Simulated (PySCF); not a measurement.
## UHF on Rn⁺ (radon, charge +1)

Configuration: [Xe] 4f14 5d10 6s2 6p5, 2P determinant. Calculation: PySCF 2.14, in aug-cc-pVTZ-PP with one added diffuse shell each of d, f type with ECP60MDF (6s5p5d3f, 67 functions); scalar relativity through the core potential.

* Total energy: -287.147050 hartree
* One-electron energy: -490.8210 hartree
* Hartree (Coulomb) energy: 222.9341 hartree
* Exchange energy: -19.2602 hartree
* ⟨S²⟩: 0.7580
* ⟨L²⟩: 2.036
* Sum of ⟨r⟩: 33.33 bohr
* Sum of ⟨r²⟩: 58.93 bohr²
* Traceless quadrupole moment −½Σ⟨3z² − r²⟩ along its main axis: 2.27 e·bohr²

```
shell  electrons  mean orbital energy (eV)  spread (eV)  rms radius, mean of both spins (bohr)
 5s α          1                   -236.15            0                                  0.829
 5s β          1                   -235.88            0                                  0.829
 5p α          3                   -160.22        0.738                                  0.933
 5p β          3                   -160.01        0.183                                  0.933
 5d α          5                   -66.340        0.861                                   1.15
 5d β          5                   -66.114        0.447                                   1.15
 6s α          1                   -38.863            0                                   2.00
 6s β          1                   -36.418            0                                   2.00
 6p α          3                   -20.667        1.656                                   2.50
 6p β          2                   -19.571            0                                   2.50
```

Energies and moments cover only the electrons outside the core potential. Spin-orbit coupling, absent here, splits the open shell strongly.
